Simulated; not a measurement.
Two isomers of C2H4FGeNO: A = `C[O][GeH]([F])[C]#N`, B = `[CH3][GeH]([F])[N]=C=O`.

Calculated with an electronic-structure code (gas phase, PBE0-D4/def2-TZVP geometries, no zero-point term in ΔE). CBS: MP2 limit from def2 TZ/QZ plus the TZ coupled-cluster correction, frozen cores. DFT in def2-TZVPP. For Ge outer-core shells are correlated without core-valence functions, which leaves a few kJ/mol of doubt a bond. Scalar relativity is left out up to krypton. One conformer a species, not always the lowest.

A:

```xyz
10

C    -1.386    0.151   -1.105
O    -0.082    0.479   -0.656
Ge    0.562   -0.268    0.781
F     0.826   -1.947    0.478
C     2.291    0.515    1.009
N     3.320    0.995    1.195
H    -1.638    0.846   -1.906
H    -1.427   -0.870   -1.497
H    -2.134    0.256   -0.310
H    -0.333   -0.157    2.012
```

B:

```xyz
10

C     1.706    0.184    0.194
Ge   -0.174    0.569    0.293
F    -0.566    1.709   -0.959
N    -1.099   -0.951   -0.113
C    -2.164   -1.292   -0.553
O    -3.171   -1.696   -0.973
H     1.967   -0.584    0.922
H     1.944   -0.177   -0.807
H     2.286    1.085    0.399
H    -0.729    1.154    1.596
```

Problem. Which is lower in electronic energy at CCSD(T)/CBS, and by how much? (Estimate.)

Solution. The program gave: B, by 27.3 kcal/mol.

Problem. Give E(B) − E(A) in kcal/mol with BLYP-D4, LDA (SPW92), ωB97M-V, HF/def2-TZVPP, r2SCAN-D4, CCSD(T)/def2-SVP, PBE-D4. (An estimate is asked.)

Solution. Computed: BLYP-D4 -33.1, LDA (SPW92) -41.1, ωB97M-V -30.4, HF/def2-TZVPP -27.6, r2SCAN-D4 -36.9, CCSD(T)/def2-SVP -27.8, PBE-D4 -37.2. None reverses the order clearly.

Problem. Does the order hold for the free energy at 298.15 K (harmonic terms from PBE0-D4)? (Best estimate.)

Solution. The calculation gave: Yes: G(B) − G(A) = -27.9 kcal/mol, for one conformer each. Modes under 60 cm⁻¹, often nearly free rotors, make the harmonic entropy too high.

Largest T1 diagnostic: 0.014.

From BLYP to BHLYP (50 % exact exchange), in def2-TZVPP and without D4, E(B) − E(A) moves by +1.5 kcal/mol. Leaving LDA and LC-ωPBE aside and taking each functional with its dispersion term where it has one, the values spread over 6.8 kcal/mol, from PBE-D4 to ωB97M-V. LDA lies −4.0 kcal/mol from PBE without D4.

Wall times of runs on species here (10 atoms): BLYP-D4/def2-TZVPP single point (2 runs), 2.1 to 2.2 s each; PBE0-D4/def2-TZVPP single point (2 runs), 3 to 3.5 s each; B97M-V/def2-TZVPP single point (2 runs), 8.5 to 10 s each; wB97M-V/def2-TZVPP single point (2 runs), 11 to 13 s each; PBE0-D4/def2-TZVP relaxation (2 runs), 42 s to 2.7 min each; CCSD(T)/def2-TZVPP single point (2 runs), 3.8 to 6.2 min each. They ran on 4 threads of Arm Neoverse V2 or Intel Xeon at 2.8 GHz. The hosts were shared, and the program was a development build.
